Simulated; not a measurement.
Cost and result for the atomization energy of `COB(O)S` (10 atoms, 9 bonds).

```csv
atom,x (Å),y (Å),z (Å)
C1,0.239,-1.635,-0.373
O2,-0.238,-0.767,0.630
B3,-0.241,0.577,0.490
O4,-0.731,1.293,1.537
S5,0.404,1.319,-1.068
H6,1.296,-1.448,-0.590
H7,-0.337,-1.528,-1.297
H8,0.130,-2.655,-0.006
H9,-0.721,2.241,1.414
H10,0.198,2.602,-0.736
```

Charge 0, multiplicity 1. All single points use the PBE0-D4/def2-TZVP geometry. It is one conformer, not always the lowest. Program: an electronic-structure code. All runs use 4 threads of a server CPU on a shared host. Times are those of one run each, without the atoms' runs, and a repeat can differ threefold. Electronic energies, without spin–orbit coupling; frozen cores. CCSD(T)/CBS adds CCSD(T) − MP2 in def2-TZVPP to the MP2 limit, and its time is that of the two runs behind it. T1 = 0.012. HSE06 is the plane-wave form, built on full-range PBE exchange.

CCSD(T)/CBS is a level of theory with its own doubt, some kJ/mol a heavy atom from the limit and from the frozen cores, so smaller differences don't rank the functionals.

```csv
level,functions,wall time
LDA (SPW92)/def2-TZVPP,236,0.95 s
revPBE-D4/def2-TZVPP,236,1.4 s
BLYP-D4/def2-TZVPP,236,1.4 s
PBE-D4/def2-TZVPP (with forces),236,1.7 s
HSE06-D4/def2-TZVPP,236,2.8 s
r2SCANh-D4/def2-TZVPP,236,3.3 s
B2PLYP/def2-TZVPP,236,4.1 s
CCSD(T)/def2-SVP,99,4.2 s
B97M-V/def2-TZVPP,236,4.8 s
ωB97X-V/def2-TZVPP,236,6 s
MP2/def2-QZVPP,448,16 s
CCSD(T)/def2-TZVPP,236,72 s
CCSD(T)/CBS(def2),–,87 s
```

(1) What atomization energy does each give, and how far from CCSD(T)/CBS? (Estimate.)

## Answers

(1) The calculation gave: 
| level | atomization (kcal/mol) | difference from CCSD(T)/CBS | per bond |
| --- | --- | --- | --- |
| LDA (SPW92)/def2-TZVPP | 1099.0 | 150.1 | 16.7 |
| revPBE-D4/def2-TZVPP | 944.9 | -4.0 | -0.5 |
| BLYP-D4/def2-TZVPP | 949.3 | 0.4 | 0.0 |
| PBE-D4/def2-TZVPP (with forces) | 971.7 | 22.8 | 2.5 |
| HSE06-D4/def2-TZVPP | 951.3 | 2.4 | 0.3 |
| r2SCANh-D4/def2-TZVPP | 947.8 | -1.1 | -0.1 |
| B2PLYP/def2-TZVPP | 939.6 | -9.3 | -1.0 |
| CCSD(T)/def2-SVP | 899.9 | -49.0 | -5.4 |
| B97M-V/def2-TZVPP | 953.8 | 4.9 | 0.5 |
| ωB97X-V/def2-TZVPP | 950.8 | 1.9 | 0.2 |
| MP2/def2-QZVPP | 961.9 | 13.0 | 1.4 |
| CCSD(T)/def2-TZVPP | 923.8 | -25.1 | -2.8 |
| CCSD(T)/CBS(def2) | 948.9 | 0.0 | 0.0 |

From PBE to PBE0 (25 % exact exchange), in def2-TZVPP and without D4, the atomization energy moves by −20.5 kcal/mol: exact exchange takes away binding that semilocal exchange gives to molecules. The D4 term adds +7.4 kcal/mol with B3LYP and +3.8 kcal/mol with PBE0; it sums over pairs of atoms, weighted by their polarisabilities, and B3LYP, whose exchange is more repulsive, gets the larger term. Leaving LDA and LC-ωPBE aside and taking each functional with its dispersion term where it has one, the values, not all of them listed here, spread over 55.8 kcal/mol, from BHLYP-D4 to PBE-D4. LDA lies +131.9 kcal/mol from PBE without D4, its usual overbinding.

B3LYP here is the variant with VWN-RPA as its local correlation; programs differ in this.

Hardware for the timed runs behind this: 2 to 4 threads of AMD EPYC 9R45 (where recorded). Some machines were shared, and the program was a development build.
